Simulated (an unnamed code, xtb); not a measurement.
One start relaxed at several levels (xtb for GFN2-xTB, else the unnamed code in def2-TZVP; the unnamed code runs unrestricted): H7Si3 (intended: SMILES [SiH2][SiH2][SiH3]), bond Si2-H7 stretched by 0.5 A.

```xyz
10

Si    -0.5933     1.7044    -1.1949
Si     0.4442    -0.2373    -0.6097
Si     0.0287    -0.9918     1.5336
H     -0.2302     2.4308    -2.4174
H     -2.0497     1.8237    -1.1113
H      0.2474    -1.3694    -1.5436
H      2.3754     0.1416    -0.8099
H      1.0694    -1.8905     2.0385
H     -1.2333    -1.7292     1.6280
H     -0.0584     0.1175     2.4864
```
Charge 0, spin multiplicity 2.

Bonds are judged by distance (1.2 times the sum of covalent radii, 1.32 for bridging hydrogen, 1.5 where pieces are held stiffly; atoms across a flat four-ring of two O, N, S or halogen bridges, and doubly bridged s-block atoms, are not joined).

The multiplicity alone is fixed; the levels may sit in different spatial states.

| level | first stationary point | lowering from it (kcal/mol) | final structure | point group | Si–Si bonds (Å) | Si–H bonds (Å) | lowest mode (cm⁻¹) | rough cost (core-s, shared machine) |
|---|---|---|---|---|---|---|---|---|
| GFN2-xTB | minimum | 0.0 | same bonds | C1 | 2.278 to 2.310 | 1.464 to 1.482 | 23 | - |
| PBE | minimum | 0.0 | same bonds | C1 | 2.333 to 2.350 | 1.496 to 1.503 | 74 | 400 |
| PBE0 | minimum | 0.0 | same bonds | C1 | (withheld) | (withheld) | 80 | 500 |

Problem. Estimate the withheld PBE0 entries.

Solution. 
- PBE0, Si–Si bonds (Å): 2.326 to 2.341
- PBE0, Si–H bonds (Å): 1.487 to 1.493

GFN2-xTB: This xTB method has no spin polarisation; the multiplicity only sets the occupations.
PBE, PBE0: At the end point <S²> = 0.75.
